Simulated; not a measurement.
All-electron atom: Al+ in [Ne] 3s2.

All-electron calculation, non-relativistic Kohn-Sham, SOGGA, spin-unpolarised, spherical densities, point nucleus. Program: a radial shooting solver on a logarithmic mesh with Libxc functionals.

Energy parts (eV):
part                      energy
total                  -6569.955
kinetic                 6559.670
electron-nucleus      -15614.096
Hartree                 2963.721
exchange-correlation    -479.249

Orbitals (lengths in bohr, moments of r in powers of bohr; <r^-3> diverges for s and p1/2):
| orbital | occ. | eigenvalue (eV) | <r> | <r^4> | <r^-3> |
|---|---|---|---|---|---|
| 1s | 2 | -1512.623 | 0.1207 | 0.0009958 | - |
| 2s | 2 | -115.6334 | 0.6285 | 0.4213 | - |
| 2p | 6 | -77.7907 | 0.6037 | 0.4917 | 35.47 |
| 3s | 2 | -14.6520 | 2.386 | 70.55 | - |
| 3p | 0 | -8.9578 | 2.902 | 165.8 | 1.928 |

The highest occupied level is 3s at -14.652 eV. For comparison, the ionisation energy in NIST's Atomic Spectra Database is 18.829 eV (measured). In exact Kohn-Sham theory the highest level is minus the ionisation energy, but local and semilocal functionals leave it too shallow, through self-interaction and a potential that decays too fast; potentials with the right tail come closer. Virial ratio -V/T = 2.00157. The electron density at the nucleus is 1402 e/bohr^3.

Run time: the calculation behind this took 0.06 s (wall time) on one thread (processor not recorded).
